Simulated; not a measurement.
A set of 12 reactions (group exchange), with CCSD(T)/CBS values in kJ/mol:

| reaction | ΔE |
| --- | --- |
| `F/C=C(\[SiH3])CF` + `[OH][GeH2][SH]` → `[OH][GeH]([SH])[CH2]F` + `F/C=C/[SiH3]` | -9.1 |
| `S=C[SiH2][SnH3]` + `OC(O)=CF` → `OC(O)=[CH][SnH3]` + `F[SiH2]C=S` | -206.2 |
| `[CH3][SnH2][SeH]` + `C[CH2][AlH2]` → `C[CH2][AlH][SeH]` + `[CH3][SnH3]` | -50.4 |
| `B[SiH](F)Cl` + `CC(F)OC=N` → `C[C@H](F)[Si@H](F)Cl` + `BOC=N` | -162.2 |
| `CC(Cl)CF` + `C1=NCOC1` → `CC1C=NCO1` + `FCCCl` | -1.5 |
| `CBOC` + `C=C=CF` → `C=C=C(F)BC` + CH₃OH | 107.7 |
| `CC(C)=CF` + `BC` → `BC/C(C)=C\F` + CH₄ | -5.5 |
| `BCC=N` + `C1CC1` → `BC1CC1` + `CC=N` | -27.4 |
| `[Cl][SnH2][Si](Cl)(Cl)Cl` + GeH₄ → `[Cl][SnH2][GeH3]` + `Cl[SiH](Cl)Cl` | -27.1 |
| `[BH2][SnH2][CH3]` + `[SiH3][SiH3]` → `[BH2][SnH2][SiH2][SiH3]` + CH₄ | -65.6 |
| `N/C(O)=N\[SiH3]` + `[BH2][SnH2][CH3]` → `[BH2][SnH]([CH3])[SiH3]` + `N=C(N)O` | 30.3 |
| `C#C[SiH2][CH](F)[AlH2]` + `CCN` → `C#C[SiH2]CN` + `C[CH](F)[AlH2]` | 24.0 |

Gas-phase electronic energies from the program, PBE0-D4/def2-TZVP geometries. CCSD(T)/CBS adds triple-zeta CCSD(T) − MP2 to the extrapolated MP2 energy (def2 sets, frozen cores). This one scheme is used for every species. Double bonds are as drawn, so ΔE can hold a change between cis and trans. Functionals use def2-TZVPP. B3LYP here is the variant with VWN-RPA as its local correlation; programs differ in this. Elements past krypton have def2 core potentials. For Ge, Se, Sn outer-core shells are correlated without core-valence functions, which leaves a few kJ/mol of doubt a bond. Scalar relativity is left out up to krypton. One conformer a species, not always the lowest.

(1) Give the mean, mean absolute and largest difference (level minus CCSD(T)/CBS, kJ/mol) for: ωB97X-V, ωB97M-V, B2PLYP, PBE, r2SCAN, PBE0, B3LYP, HF/def2-TZVPP, SCS-MP2/def2-TZVPP, CCSD(T)/def2-TZVPP, HF/def2-QZVPP, MP2/def2-QZVPP, HF/CBS(def2), CCSD/CBS(def2). (Best estimate.)

The largest T1 diagnostic in the set is 0.015, for `S=C[SiH2][SnH3]` (customary mark 0.02).

CCSD(T)/CBS is a level of theory with its own doubt, and the functionals carry their triple-zeta basis error, so these figures describe this set and don't rank the functionals.

Answers

(1) The calculation gave: 
```json
{"level": "ωB97X-V", "mean": "3.4", "mean absolute": "3.9", "largest": "13.5"}
{"level": "ωB97M-V", "mean": "1.7", "mean absolute": "2.9", "largest": "8.7"}
{"level": "B2PLYP", "mean": "0.8", "mean absolute": "3.2", "largest": "-7.4"}
{"level": "PBE", "mean": "2.0", "mean absolute": "6.9", "largest": "36.9"}
{"level": "r2SCAN", "mean": "1.2", "mean absolute": "4.8", "largest": "16.8"}
{"level": "PBE0", "mean": "2.2", "mean absolute": "5.3", "largest": "27.3"}
{"level": "B3LYP", "mean": "2.3", "mean absolute": "5.3", "largest": "20.4"}
{"level": "HF/def2-TZVPP", "mean": "5.0", "mean absolute": "10.8", "largest": "31.7"}
{"level": "SCS-MP2/def2-TZVPP", "mean": "-0.2", "mean absolute": "3.6", "largest": "-10.4"}
{"level": "CCSD(T)/def2-TZVPP", "mean": "0.4", "mean absolute": "2.0", "largest": "-8.1"}
{"level": "HF/def2-QZVPP", "mean": "5.0", "mean absolute": "11.3", "largest": "31.9"}
{"level": "MP2/def2-QZVPP", "mean": "-2.6", "mean absolute": "3.5", "largest": "-16.1"}
{"level": "HF/CBS(def2)", "mean": "5.0", "mean absolute": "11.4", "largest": "31.9"}
{"level": "CCSD/CBS(def2)", "mean": "0.6", "mean absolute": "1.9", "largest": "6.8"}
```

Wall times of runs on species here (5 to 14 atoms): PBE0-D4/def2-TZVPP single point (46 runs), 0.25 to 7 s each on 2 to 4 threads, plus one NVIDIA H100 GPU for one of the runs; B97M-V/def2-TZVPP single point (32 runs), 1 to 15 s each on 2 to 4 threads, plus one NVIDIA H100 GPU for one of the runs; CCSD(T)/def2-QZVPP single point (7 runs), 4.8 s to 2.9 min each on 2 to 3 threads, plus one NVIDIA H100 GPU for 4 of the runs; MP2/def2-QZVPP single point (39 runs), 4.7 to 40 s each on 2 to 4 threads; PBE0-D4/def2-TZVP relaxation (46 runs), 0.85 s to 5.1 min each on 2 to 4 threads, plus one NVIDIA H100 GPU for one of the runs; CCSD(T)/def2-TZVPP single point (46 runs), 0.55 s to 17 min each on 2 to 4 threads, plus one NVIDIA H100 GPU for 2 of the runs. They ran on various AMD EPYC, Arm Neoverse and Intel Xeon processors (where recorded). Some hosts and some GPUs were shared, so the times are rough. The program was a development build.
